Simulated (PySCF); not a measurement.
Dipole response of Rn (radon, neutral)

[Rn], closed-shell 1S. All numbers are calculated (PySCF 2.14, a scalar-relativistic core potential, in aug-cc-pwCVQZ-PP with ECP60MDF (10s10p8d6f4g1h, 169 functions)). Coupled (time-dependent) response in atomic units; α is the mean over directions.

```csv
method,mean α (bohr³),C₆ (like pair),S(−4)
UHF,32.84,400.8,177.8
PBE,35.74,442.0,230.8
```

S(−4) is the Cauchy moment in α(ω) = α(0) + S(−4) ω² + …

Reference α: 35 ± 2 bohr³ (recommended; Schwerdtfeger and Nagle, table of static dipole polarizabilities (2023 update)). Published C₆: 408.0 (Gould and Bucko (2016)).

α(iu) at PBE:

| u (hartree) | α(iu) (bohr³) |
| --- | --- |
| 0 | 35.74 |
| 0.0500 | 35.17 |
| 0.100 | 33.62 |
| 0.200 | 28.88 |
| 0.300 | 23.84 |
| 0.500 | 16.08 |
| 0.750 | 10.47 |
| 1.00 | 7.370 |
| 1.50 | 4.342 |
| 2.00 | 2.949 |
| 3.00 | 1.676 |
| 5.00 | 0.7703 |

Energies and moments cover only the electrons outside the core potential. Spin-orbit coupling, which splits the p, d and f shells strongly at this Z, is absent.

Cost: of two timed runs behind this, the shorter took 29 s of wall time and the longer 53 s, on 2 threads of Arm Neoverse N1. The hosts were shared with other jobs, which can slow a run. Work shared with other runs, such as the integrals, isn't counted.
